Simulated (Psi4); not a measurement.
C₄H₅ (SMILES [CH]1C=CC1), doublet (typed; the unrestricted solution is spin-contaminated), geometry from GFN2-xTB. Base run: HF/6-31G (Psi4).

Geometry (Å):
```xyz
9

C     -0.0032    -0.7231     0.7410
C     -0.1493     0.6549     0.7614
C      0.1487    -0.7778    -0.6354
C      0.0032     0.7273    -0.7453
H     -0.0066    -1.4743     1.5107
H     -0.3070     1.3995     1.5146
H      0.3064    -1.5496    -1.3608
H      0.8839     1.2601    -1.1039
H     -0.8735     1.0766    -1.2906
```
Charge 0, spin multiplicity 2.
Orbitals are unrestricted.
All else is at Psi4's defaults (density fitting; Cartesian or spherical functions as each basis is defined).

The base run was repeated with changes; each row names its change, and settings that it needs were set with it.

| change | basis functions | E (Eh) | dipole (D) |
|---|---|---|---|
| base | 46 | -154.22478 | 0.04 |
| basis = def2-SVP | 81 | -154.17658 | 0.03 |
| basis = 6-311G** | 102 | -154.32465 | 0.01 |
| basis = def2-SVPD | 120 | -154.18104 | 0.02 |
| basis = 6-311++G** | 123 | -154.32611 | 0.05 |
| basis = aug-cc-pVDZ | 137 | -154.30588 | 0.02 |
| basis = aug-pcseg-1 | 137 | -154.25169 | 0.03 |
| basis = 6-311+G(2d,p) | 138 | -154.33103 | 0.01 |
| basis = def2-TZVP | 154 | -154.34447 | 0.01 |
| basis = cc-pVTZ | 190 | -154.34172 | 0.00 |
| basis = def2-TZVPD | 193 | -154.34473 | 0.02 |
| basis = def2-TZVPP | 194 | -154.34619 | 0.01 |
| basis = aug-cc-pVTZ | 299 | -154.34283 | 0.02 |

Totals compare only among sets that treat the same electrons; sets with core potentials leave the core out.

Open shells are given as the SCF converged; they aren't shown to be the lowest states, and a large step between rows can be another state.
